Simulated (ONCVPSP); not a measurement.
# How hard is this S (Z = 16) ONCV potential?

* Element: S
* Generator: ONCVPSP 4.0.1
* Type: optimised norm-conserving Vanderbilt (ONCV)
* Functional: PBE
* Relativity: non-relativistic
* Frozen core: [Ne]
* Valence charge: 6
* Reference configuration: 3s2 3p4
* Partial waves: 3s: rc 1.35 bohr, ncon 5, nbas 8, qcut 4.8 1/bohr, 1 projector; 3p: rc 1.30 bohr, ncon 4, nbas 7, qcut 5.5 1/bohr, 2 projectors, debl 1.2 Ha
* Local potential: polynomial inside 1.20 bohr (lpopt 5, dvloc0 0 Ha)
* Core correction: Teter function, fcfact 4, rcfact 1.25

Problem. For each optimised wave give the share of its norm inside rc, the residual kinetic energy above qcut (Ha) and the cutoffs (Ha) for errors of 10, 1, 0.1 and 0.01 mHa per electron.

Solution.

```json
{"wave": "3s", "norm inside rc": "0.322", "residual KE": "1.9e-03", "10 mHa": "8.7", "1 mHa": "13.7", "0.1 mHa": "71.5", "0.01 mHa": "91.5"}
{"wave": "3p", "norm inside rc": "0.183", "residual KE": "2.0e-04", "10 mHa": "4.0", "1 mHa": "6.0", "0.1 mHa": "45.0", "0.01 mHa": "86.8"}
{"wave": "p projector 2", "norm inside rc": "0.128", "residual KE": "4.9e-03", "10 mHa": "5.4", "1 mHa": "58.7", "0.1 mHa": "113.4", "0.01 mHa": "129.5"}
```

The occupied waves need 14 Ha and 71 Ha for 1 and 0.1 mHa. The cutoffs count occupied waves only; projector 2 of the p channel, the hardest unoccupied one, needs 59 Ha at the loose tolerance.

Run time: the ONCVPSP run behind this needed 2.4 s (wall time) on one thread (processor not recorded).
